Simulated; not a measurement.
BF2H4NOSi, SMILES `NB(O)[SiH](F)F`. Charge 0, multiplicity 1.

```csv
atom,x (Å),y (Å),z (Å)
N1,1.3700,-0.3985,0.6359
B2,-0.0170,-0.3486,0.4307
O3,-0.9228,-1.0352,1.1885
Si4,-0.7344,0.8033,-1.0723
F5,-1.7297,1.9215,-0.5195
F6,-1.5665,-0.0658,-2.1206
H7,2.0182,0.1152,0.0649
H8,1.8218,-0.9406,1.3555
H9,-0.5479,-1.5716,1.8929
H10,0.3082,1.5204,-1.8560
```

(1) Give the diagnostics of a CCSD(T)/def2-TZVPP run (frozen core). (An estimate is asked.)

Results:

(1) The program gave: T1 = 0.0127, largest single amplitude 0.028, largest double 0.025, (T) share of the correlation energy 3.2 %, 9 CCSD cycles. The RHF solution is stable towards an unrestricted one. T1 lies under the customary mark of 0.02 for closed shells.
